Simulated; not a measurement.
Pa2+, configuration [Xe] 4f14 5d10 5f2 6s1.75 6p6 6d1 7s0.25 (fractional occupations, a model configuration).

Calculated with a radial shooting solver on a logarithmic mesh with Libxc functionals: scalar-relativistic Kohn-Sham, exchange-only LDA, spin-unpolarised, spherical densities, point nucleus.

Energy parts (hartree):
| part | energy |
|---|---|
| total | -27181.6011 |
| kinetic | 31863.2337 |
| electron-nucleus | -68700.0159 |
| Hartree | 10094.2724 |
| exchange | -439.0913 |

Orbitals (lengths in bohr, moments of r in powers of bohr; <r^-3> diverges for s and p1/2; r(max) is where P^2 peaks):
orbital	occ.	eigenvalue (hartree)	r(max)	<r^-3>
1s	2	-4152.002	0.008280	-
2s	2	-773.4659	0.04911	-
2p	6	-644.8960	0.04185	45350
3s	2	-194.8496	0.1390	-
3p	6	-159.0818	0.1415	10950
3d	10	-127.5793	0.1155	1229
4s	2	-49.58422	0.3096	-
4p	6	-37.90007	0.3306	2862
4d	10	-25.98926	0.3338	291.8
4f	14	-13.28937	0.2905	64.73
5s	2	-11.29571	0.6456	-
5p	6	-7.70016	0.7177	669.5
5d	10	-3.88893	0.8157	54.90
6s	1.75	-2.15058	1.379	-
6p	6	-1.28427	1.647	109.5
5f	2	-0.55010	1.110	4.866
7s	0.25	-0.52772	3.254	-
6d	1	-0.50169	2.345	4.807

The highest occupied level is 6d at -13.652 eV. The density falls to 0.001 e/bohr^3 at r = 4.26 bohr. Summed over all electrons, <r^2> = 65.24 bohr^2, which gives a Langevin (diamagnetic) susceptibility term of -51.7 x 10^-6 cm^3/mol.

The calculation behind this took 0.27 s of wall time on one thread (processor not recorded).
